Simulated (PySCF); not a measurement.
Bonds: Cu1-C2, Cu1-I17, C2-N3, C2-N7, N3-C4, N3-C5, C5-C6, C6-N7, N7-C8. C4 carries H9, H10, H11; C5 carries H12; C6 carries H13; C8 carries H14, H15, H16.

[PySCF 2.14.0 with density-fitted response routines: shieldings: GIAO B3LYP/pcSseg-1 (pcSseg-2 on Cu, def2-TZVP on I); coordinates at the PBE0-D3(BJ)/def2-SVP level; scalar relativity only through the core potential; single conformer; one averaged value for each set of equivalent atoms; gas phase]

References, each an isolated molecule treated in the same way: TMS for 13C (σref 179.24), 1H (σref 31.38); NH3 for 15N (σref 263.54).

| atoms | nucleus | count | δ (ppm) |
| --- | --- | --- | --- |
| N3/N7 | 15N | 2 | ? |
| H9/H10/H11/H14/H15/H16 | 1H | 6 | 3.91 |
| C5/C6 | 13C | 2 | 126.0 |
| H12/H13 | 1H | 2 | 6.80 |
| C2 | 13C | 1 | 187.6 |
| C4/C8 | 13C | 2 | ? |

Problem. Estimate the values marked ?.

Solution. 
- C4/C8: 39.2 ppm, carbon bonded to N, 3 H
- N3/N7: 212.1 ppm, nitrogen bonded to 3 C

I is described by an effective core potential, so it has no shielding of its own here; spin–orbit effects on the atoms bonded to it, which can be large, are absent, and the values of these neighbours are rough. Shifts are as computed, not scaled to solution data. Of 1211 compounds with measured shifts, 218 miss one by over three times the rms of a fit or turn the order of signals round; such compounds aren't used in these exercises. Experimental scales use liquid or dissolved standards, which lie at an offset from isolated NH3 (liquid NH3: subtract about 20 ppm). Unscaled 15N shifts of sp2 nitrogen come out 20 to 40 ppm too high even then.

The PySCF run behind this (17 atoms in its input) took 84 s on one thread of Arm Neoverse V2, with a peak memory of 1.5 GiB. The host was shared, so the time is rough.
